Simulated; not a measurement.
Consider the substitution at a C–C bond: `CC1(F)C=N1` + `N[SiH2]F` → `CN[SiH2]F` + `FC1C=N1`.

Calculated with an electronic-structure code (gas phase, PBE0-D4/def2-TZVP geometries, no zero-point term in ΔE). CBS: MP2 limit from def2 TZ/QZ plus the TZ coupled-cluster correction, frozen cores. DFT in def2-TZVPP. HSE06 is defined as in plane-wave codes. Each species was taken in one conformer, which may not be the lowest.

| level | ΔE (kJ/mol) | difference from CCSD(T)/CBS |
| --- | --- | --- |
| r2SCAN-D4 | 64.9 | 1.2 |
| r2SCAN0-D4 | 64.7 | 1.0 |
| HSE06-D4 | 60.6 | -3.1 |
| CAM-B3LYP-D4 | 60.4 | -3.3 |
| ωB97M-V | 62.9 | -0.8 |
| PBE | 59.4 | -4.3 |
| revPBE | 57.7 | -6.0 |
| BLYP | 56.7 | -7.0 |
| r2SCAN0 | 64.8 | 1.1 |
| HF/def2-SVP | 52.4 | -11.3 |
| MP2/def2-SVP | 60.5 | -3.2 |
| CCSD(T)/def2-SVP | 56.1 | -7.6 |
| HF/def2-TZVPP | 58.2 | -5.5 |
| SCS-MP2/def2-TZVPP | 61.6 | -2.1 |
| CCSD(T)/def2-TZVPP | 61.7 | -2.0 |
| MP2/CBS(def2) | 67.3 | 3.6 |
| CCSD(T)/CBS | 63.7 | 0 |

Q: What do rigid-rotor, harmonic-oscillator terms from PBE0-D4/def2-TZVP frequencies (298.15 K, 1 bar) make of the CCSD(T)/CBS value? (Estimate.)

A: The calculation gave: ΔZPE = +3.1 kJ/mol, ΔH = +66.7 kJ/mol, ΔS = 5 J/(mol·K), ΔG = +65.2 kJ/mol.

Largest T1 diagnostic among the species: 0.012.

In def2-TZVPP, CCSD(T) changes the Hartree–Fock value by +3.5 kJ/mol (the triples alone add +0.6 kJ/mol) and MP2 changes it by +7.0 kJ/mol. Leaving LDA and LC-ωPBE aside and taking each functional with its dispersion term where it has one, the values, not all of them listed here, spread over 9.2 kJ/mol, from BLYP-D4 to B97M-V. LDA lies +4.5 kJ/mol from PBE without D4. From BLYP to BHLYP (50 % exact exchange), in def2-TZVPP and without D4, ΔE moves by +3.4 kJ/mol.

CCSD(T)/CBS has its own doubt, a few kJ/mol and more with outer-core shells, so smaller differences from it don't rank the levels.

Wall-clock times of runs on species here (6 to 10 atoms): BLYP-D4/def2-TZVPP single point (4 runs), 1.2 to 2.3 s each; PBE0-D4/def2-TZVPP single point (4 runs), 1.4 to 3.2 s each; CCSD(T)/def2-SVP single point (4 runs), 1 to 6 s each; r2SCAN0-D4/def2-TZVPP single point (4 runs), 2.7 to 4.6 s each; wB97M-V/def2-TZVPP single point (4 runs), 6 to 13 s each; PBE0-D4/def2-TZVP vibrational analysis (4 runs), 43 s to 3.2 min each. They ran on 2 threads of various AMD EPYC, Arm Neoverse and Intel Xeon processors (where recorded). Some hosts were shared, and the program was a development build.
